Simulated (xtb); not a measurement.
Relaxation of Al2Cl4 (start arrangement: two intended bridges, folded). Method: GFN2-xTB as run in xtb.

```bash
xtb start.xyz --gfn 2 --chrg 0 --uhf 0 --ohess vtight --cycles 600 --iterations 500
```

```xyz
6

Al    -0.093057    -1.113944    -0.840538
Al     0.733892     0.638981     1.004560
Cl    -0.782181    -2.574715    -2.378119
Cl     1.423016     2.099752     2.542141
Cl     0.214728     1.235786    -1.270290
Cl    -1.496588    -0.285826     0.942299
```

Output:

```
   -------------------------------------------------
          |                Calculation Setup                |
           -------------------------------------------------

          program call               : xtb start.xyz --gfn 2 --chrg 0 --uhf 0 --ohess vtight --cycles 600 --iterations 500
          coordinate file            : start.xyz


           -------------------------------------------------
          |                 G F N 2 - x T B                 |
           -------------------------------------------------

        Reference                      10.1021/acs.jctc.8b01176
      * Hamiltonian:
        H0-scaling (s, p, d)           1.850000    2.230000    2.230000
        zeta-weighting                 0.500000
      * Dispersion:
        s8                             2.700000
        a1                             0.520000
        a2                             5.000000
        s9                             5.000000
      * Repulsion:
        kExp                           1.500000    1.000000
        rExp                           1.000000
      * Coulomb:
        alpha                          2.000000
        third order                    shell-resolved
        anisotropic                    true
        a3                             3.000000
        a5                             4.000000
        cn-shift                       1.200000
        cn-exp                         4.000000
        max-rad                        5.000000


          ...................................................
          :                      SETUP                      :
          :.................................................:
          :  # basis functions                  60          :
          :  # atomic orbitals                  54          :
          :  # shells                           18          :
          :  # electrons                        34          :
          :  max. iterations                   500          :
          :  Hamiltonian                  GFN2-xTB          :
          :  restarted?                      false          :
          :  GBSA solvation                  false          :
          :  PC potential                    false          :
          :  electronic temp.          300.0000000     K    :
          :  accuracy                    1.0000000          :
          :  -> integral cutoff          0.2500000E+02      :
          :  -> integral neglect         0.1000000E-07      :
          :  -> SCF convergence          0.1000000E-05 Eh   :
          :  -> wf. convergence          0.1000000E-03 e    :
          :  Broyden damping             0.4000000          :
          :  net charge                          0          :
          :  unpaired electrons                  0          :
          ...................................................

 iter      E             dE          RMSdq      gap      omega  full diag
   1    -20.5024441 -0.205024E+02  0.248E+01    1.54       0.0  T
   2    -20.5658652 -0.634211E-01  0.142E+01    1.29       1.0  T
   3    -20.5374648  0.284004E-01  0.650E+00    1.84       1.0  T
   4    -20.5838318 -0.463670E-01  0.105E+00    1.56       1.0  T
   5    -20.5851897 -0.135789E-02  0.838E-01    1.62       1.0  T
   6    -20.5853230 -0.133326E-03  0.307E-01    1.62       1.0  T
   7    -20.5853211  0.190514E-05  0.253E-01    1.62       1.0  T
   8    -20.5853918 -0.707414E-04  0.132E-01    1.62       1.0  T
   9    -20.5853635  0.283199E-04  0.232E-01    1.61       1.0  T
  10    -20.5854238 -0.603375E-04  0.626E-02    1.62       1.0  T
  11    -20.5854247 -0.888345E-06  0.284E-02    1.62       1.4  T
  12    -20.5854253 -0.615912E-06  0.788E-03    1.62       5.2  T
  13    -20.5854255 -0.124979E-06  0.515E-03    1.62       7.9  T
  14    -20.5854255 -0.313223E-07  0.300E-03    1.62      13.6  T
  15    -20.5854255 -0.210322E-08  0.129E-03    1.62      31.7  T
  16    -20.5854255 -0.123412E-08  0.212E-04    1.62     192.3  T
  17    -20.5854255  0.626130E-10  0.227E-04    1.62     179.5  T

   *** convergence criteria satisfied after 17 iterations ***

         #    Occupation            Energy/Eh            Energy/eV
      -------------------------------------------------------------
         1        2.0000           -1.0682826             -29.0694
       ...           ...                  ...                  ...
        11        2.0000           -0.4548997             -12.3785
        12        2.0000           -0.4501217             -12.2484
        13        2.0000           -0.4490645             -12.2197
        14        2.0000           -0.4472248             -12.1696
        15        2.0000           -0.4463977             -12.1471
        16        2.0000           -0.4414466             -12.0124
        17        2.0000           -0.3601700              -9.8007 (HOMO)
        18                         -0.3006932              -8.1823 (LUMO)
        19                         -0.2070359              -5.6337
[...]
     5  17 Cl       1.522    -0.194   105.277    15.698
     6  17 Cl       1.522    -0.194   105.277    15.698

 Mol. C6AA /au·bohr⁶  :       3551.571858
 Mol. C8AA /au·bohr⁸  :     201209.916380
 Mol. α(0) /au        :        102.040308


Wiberg/Mayer (AO) data.
largest (>0.10) Wiberg bond orders for each atom

 ---------------------------------------------------------------------------
     #   Z sym  total        # sym  WBO       # sym  WBO       # sym  WBO
 ---------------------------------------------------------------------------
     1  13 Al   3.583 --     3 Cl   1.399     2 Al   0.804     5 Cl   0.648
                             6 Cl   0.648
     2  13 Al   3.583 --     4 Cl   1.399     1 Al   0.804     6 Cl   0.648
                             5 Cl   0.648
     3  17 Cl   1.539 --     1 Al   1.399
     4  17 Cl   1.539 --     2 Al   1.399
     5  17 Cl   1.388 --     2 Al   0.648     1 Al   0.648
     6  17 Cl   1.388 --     2 Al   0.648     1 Al   0.648
 ---------------------------------------------------------------------------

Topologies differ in total number of bonds
Writing topology from bond orders to xtbtopo.mol

molecular dipole:
                 x           y           z       tot (Debye)
 q only:        0.707      -0.526       0.183
   full:        0.310      -0.231       0.081       1.005
molecular quadrupole (traceless):
                xx          xy          yy          xz          yz          zz
 q only:        1.691      -2.267      -0.215       0.056      -1.620      -1.476
  q+dip:       -0.822      -0.131       0.799       2.315       3.161       0.023
   full:        0.333      -0.253      -0.151      -0.355      -0.689      -0.182

           -------------------------------------------------
          |                Geometry Summary                 |
           -------------------------------------------------

      molecular mass/u    :      195.7748274
   center of mass at/Å    :       -0.0275284       0.0204763      -0.0071169
  moments of inertia/u·Å² :        0.2437863E+03   0.8956751E+03   0.9926520E+03
rotational constants/cm⁻¹ :        0.6914922E-01   0.1882115E-01   0.1698242E-01

 * 3 selected distances

     #   Z          #   Z                                           value/Å
     1  13 Al       2  13 Al                                      2.4313458 (max)
     1  13 Al       3  17 Cl                                      2.0207541
     2  13 Al       4  17 Cl                                      2.0206909 (min)
Molecule has the following symmetry elements: (C2) 2*(sigma)
It seems to be the C2v point group

 * 2 distinct bonds (by element types)

   Z      Z             #   av. dist./Å        max./Å        min./Å
  13 Al  13 Al          1     2.4313458     2.4313458     2.4313458
  13 Al  17 Cl          2     2.0207225     2.0207541     2.0206909

           -------------------------------------------------
          |               Frequency Printout                |
           -------------------------------------------------
 projected vibrational frequencies (cm⁻¹)
eigval :       -0.00    -0.00    -0.00     0.00     0.00     0.00
eigval :     -124.52  -103.25    52.99    58.42    88.43   119.15
eigval :      189.27   244.53   273.88   306.69   569.16   727.60
 reduced masses (amu)
   1: 33.85   2: 33.99   3: 33.39   4: 34.18   5: 33.35   6: 35.05   7: 28.17   8: 29.56
   9: 34.40  10: 33.76  11: 33.56  12: 33.90  13: 33.48  14: 33.40  15: 31.37  16: 33.08
  17: 30.53  18: 28.29
 IR intensities (km·mol⁻¹)
   1:  0.03   2:  0.01   3:  0.01   4:  0.04   5:  0.00   6:  0.13   7:  5.49   8:  0.00
   9:  0.54  10:  1.17  11:  0.00  12:  0.49  13:  5.64  14: 10.25  15: 71.60  16: 29.21
  17:183.45  18:  6.99
 Raman intensities (Ä⁴*amu⁻¹)
   1:  0.00   2:  0.00   3:  0.00   4:  0.00   5:  0.00   6:  0.00   7:  0.00   8:  0.00
   9:  0.00  10:  0.00  11:  0.00  12:  0.00  13:  0.00  14:  0.00  15:  0.00  16:  0.00
  17:  0.00  18:  0.00
 output can be read by thermo (or use thermo option).
 writing <g98.out> molden fake output.
 recommended (thermochemical) frequency scaling factor: 1.0
           -------------------------------------------------
          |             Thermodynamic Functions             |
           -------------------------------------------------

c2v symmetry found (for desy threshold:  0.10E+00) used in thermo

          ...................................................
          :                      SETUP                      :
          :.................................................:
          :  # frequencies                          10      :
          :  # imaginary freq.                       2      :
          :  linear?                             false      :
          :  only rotor calc.                    false      :
          :  symmetry                              c2v      :
          :  rotational number                       2      :
          :  scaling factor                  1.0000000      :
          :  rotor cutoff                   50.0000000 cm⁻¹ :
          :  imag. cutoff                  -20.0000000 cm⁻¹ :
          :.................................................:

    mode    ω/cm⁻¹     T·S(HO)/kcal·mol⁻¹    T·S(FR)/kcal·mol⁻¹   T·S(vib)
   ------------------------------------------------------------------------
       1     52.99    -1.40211 ( 55.78%)    -1.03923 ( 44.22%)    -1.24163
       2     58.42    -1.34464 ( 65.08%)    -1.01034 ( 34.92%)    -1.22789
       3     88.43    -1.10153 ( 90.73%)    -0.88756 (  9.27%)    -1.08169
       4    119.15    -0.92847 ( 96.99%)    -0.79925 (  3.01%)    -0.92458
       5    189.27    -0.66635 ( 99.52%)    -0.66217 (  0.48%)    -0.66633
       6    244.53    -0.52763 ( 99.83%)    -0.58629 (  0.17%)    -0.52773
       7    273.88    -0.46856 ( 99.89%)    -0.55271 (  0.11%)    -0.46866
   ------------------------------------------------------------------------

   temp. (K)  partition function   enthalpy   heat capacity  entropy
                                   cal/mol     cal/K/mol   cal/K/mol   J/K/mol
 298.15  VIB   557.                 3337.827     15.824     22.751
         ROT  0.562E+06              888.752      2.981     29.292
         INT  0.313E+09             4226.579     18.805     52.043
         TR   0.265E+28             1481.254      4.968     41.702
         TOT                        5707.8332    23.7734    93.7441   392.2252

       T/K    H(0)-H(T)+PV         H(T)/Eh          T*S/Eh         G(T)/Eh
   ------------------------------------------------------------------------
    298.15    0.909601E-02    0.150878E-01    0.445408E-01   -0.294530E-01
   ------------------------------------------------------------------------

         :::::::::::::::::::::::::::::::::::::::::::::::::::::
         ::                  THERMODYNAMIC                  ::
         :::::::::::::::::::::::::::::::::::::::::::::::::::::
         :: total free energy         -20.634311593077 Eh   ::
         ::.................................................::
         :: total energy              -20.604858601995 Eh   ::
         :: zero point energy           0.005991831564 Eh   ::
         :: G(RRHO) w/o ZPVE           -0.035444822646 Eh   ::
         :: G(RRHO) contrib.           -0.029452991082 Eh   ::
         :::::::::::::::::::::::::::::::::::::::::::::::::::::
imag cut-off (cm-1) :    5.00
 found            2  significant imaginary frequencies
 writing imag mode distorted coords to xtbhess.xyz
 for further optimization.

optimized geometry written to: xtbopt.xyz


           -------------------------------------------------
          | TOTAL ENERGY              -20.604858601995 Eh   |
          | TOTAL ENTHALPY            -20.589770759245 Eh   |
          | TOTAL FREE ENERGY         -20.634311593077 Eh   |
          | GRADIENT NORM               0.000026508460 Eh/α |
          | HOMO-LUMO GAP               2.472155627559 eV   |
           -------------------------------------------------
```

Outcome: the folded, doubly bridged C2v arrangement of the start is kept: three-dimensional, 7 bonds counting the 2.43 Å Al–Al contact (2 Al with 4 neighbours, 2 Cl with 1 neighbour, 2 Cl with 2 neighbours); saddle of order 2, 125i, 103i cm⁻¹. The symmetry of the start probably held the run here. Following the 125i mode down leads 11.6 kcal/mol lower, to a minimum (three-dimensional, 6 bonds (1 Al with 3 neighbours, 1 Al with 4 neighbours, 3 Cl with 1 neighbour, 1 Cl with 2 neighbours); Cs). Another start of this set ends 1.52 kcal/mol lower than that end ([Cl][Al]([Cl])[Al]([Cl])[Cl]; D2h). Bonds are judged by distance (1.2 times the sum of covalent radii, 1.32 for bridging hydrogen, 1.5 where pieces are held stiffly; atoms across a flat four-ring of two O, N, S or halogen bridges, and doubly bridged s-block atoms, are not joined).
